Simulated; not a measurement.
The numbers below are computed, except where a source is named.
Correlation energies from several functionals, in hartree. Species: As4+ [Ar] 3d10 4s1; Zr30+ [Ne]; Pa89+ [He]. Code: a radial shooting solver on a logarithmic mesh with Libxc functionals. Model: non-relativistic Kohn-Sham, PBE, spin-polarised, spherical densities, point nucleus. Every spin shell is full or empty, so the densities are truly spherical. Functionals are evaluated on that one density, not self-consistently.

functional     As4+     Zr30+      Pa89+
PW92        -2.7568   -1.2318   -0.33343
VWN5        -2.7701   -1.2362   -0.33390
PZ          -2.7527   -1.2355   -0.33542
P86         -1.6405  -0.69753   -0.31397
PW91        -1.5754  -0.53053  -0.081818
AM05        -2.5469   -1.1165   -0.29034
SCAN        -1.4470  -0.42973  -0.046043
r2SCAN      -1.4566  -0.43463  -0.046043
B95         -1.7592  -0.67074   -0.12034

Run times: 3 timed runs behind this took 0.05 to 0.15 s of wall time each, on one thread (processor not recorded).
